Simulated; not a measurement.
Results of a calculation; reference values are marked as such.
Q: Level of theory: Dirac Kohn-Sham, PBE, spin-unpolarised, spherical densities, point nucleus; open shells fill j = l - 1/2 first (a radial shooting solver on a logarithmic mesh with Libxc functionals). Each species is in its NIST ground configuration. Rank Pb2+, W2+, Pt2+, Os2+, Hf2+, Au2+, Tl2+, Po2+, Hg2+, Ta2+, At2+, Ir2+, Bi2+, Re2+, Rn2+ by Delta-SCF ionisation energy (eV), largest first.

A: Hg2+ 34.703, Au2+ 33.082, Pb2+ 32.407, Pt2+ 31.448, Tl2+ 30.141, Ir2+ 29.797, Os2+ 28.124, Rn2+ 28.110, Po2+ 27.574, Re2+ 26.426, At2+ 26.069, W2+ 25.644, Bi2+ 25.360, Ta2+ 23.864, Hf2+ 22.056.

Time and hardware: 30 timed runs behind this took 0.17 to 0.2 s of wall time each (median 0.18 s), on one thread (processor not recorded).
